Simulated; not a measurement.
The numbers below are computed, except where a source is named.
All-electron atom: Lv I in [Rn] 5f13 6d10 7s1 7p6 (a chosen configuration; the ground configuration is not known). Level of theory: Dirac Kohn-Sham, PBE, spin-unpolarised, spherical densities, point nucleus; open shells fill j = l - 1/2 first (a radial shooting solver on a logarithmic mesh with Libxc functionals).

Unscreened Slater integrals over Kohn-Sham orbitals (hartree). Large and small components are both included.

| integral | value |
|---|---|
| F0(7p3/2,7p3/2) | 0.29514 |
| F2(7p3/2,7p3/2) | 0.15902 |
| F0(7p3/2,7p1/2) | 0.33601 |
| G2(7p3/2,7p1/2) | 0.14209 |
| F0(7p3/2,7s1/2) | 0.34969 |
| G1(7p3/2,7s1/2) | 0.13686 |
| F0(7p3/2,6d5/2) | 0.36552 |
| F2(7p3/2,6d5/2) | 0.11745 |
| G1(7p3/2,6d5/2) | 0.041659 |
| G3(7p3/2,6d5/2) | 0.035705 |
| F0(7p1/2,7p1/2) | 0.41013 |
| F0(7p1/2,7s1/2) | 0.44001 |
| G1(7p1/2,7s1/2) | 0.29565 |
| F0(7p1/2,6d5/2) | 0.47929 |
| G3(7p1/2,6d5/2) | 0.10952 |
| F0(7s1/2,7s1/2) | 0.47948 |
| F0(7s1/2,6d5/2) | 0.53665 |
| G2(7s1/2,6d5/2) | 0.18777 |
| F0(6d5/2,6d5/2) | 0.64502 |
| F2(6d5/2,6d5/2) | 0.34779 |
| F4(6d5/2,6d5/2) | 0.23642 |

Timing: the calculation behind this took 0.31 s of wall time on one thread (processor not recorded).
